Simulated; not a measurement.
Values are calculated unless marked as measured or tabulated.
Zr4+, 36 electrons, occupied as [Ar] 3d9.5 4s2 4p6 5s0.5 (fractional occupations, a model configuration). Level of theory: scalar-relativistic Kohn-Sham, XLYP, spin-polarised, spherical densities, point nucleus; open shells are filled with parallel spins first (spin-orbit coupling, left out, can overturn this in heavy ions) (a radial shooting solver on a logarithmic mesh with Libxc functionals).

Unscreened Slater integrals over Kohn-Sham orbitals (cm^-1). They are taken over the spin-up orbitals.

| integral | value |
|---|---|
| F0(5s,5s) | 74275 |
| F0(5s,4p) | 90852 |
| G1(5s,4p) | 8369.1 |
| F0(5s,4s) | 92161 |
| G0(5s,4s) | 5561.0 |
| F0(5s,3d) | 100570 |
| G2(5s,3d) | 3277.9 |
| F0(4p,4p) | 153610 |
| F2(4p,4p) | 81235 |
| F0(4p,4s) | 160680 |
| G1(4p,4s) | 109260 |
| F0(4p,3d) | 198340 |
| F2(4p,3d) | 46352 |
| G1(4p,3d) | 15092 |
| G3(4p,3d) | 14523 |
| F0(4s,4s) | 169020 |
| F0(4s,3d) | 214840 |
| G2(4s,3d) | 18106 |
| F0(3d,3d) | 447780 |
| F2(3d,3d) | 219750 |
| F4(3d,3d) | 139430 |

Derived for the open shells (J is the average intra-shell exchange parameter used in DFT+U). 3d: Racah B = F2/49 - 5 F4/441 = 2904 cm^-1, C = 35 F4/441 = 11070 cm^-1, C/B = 3.81, F4/F2 = 0.634, J = (F2 + F4)/14 = 25660 cm^-1.

Time and hardware: the run behind this took 0.2 s of wall time on one thread (processor not recorded).
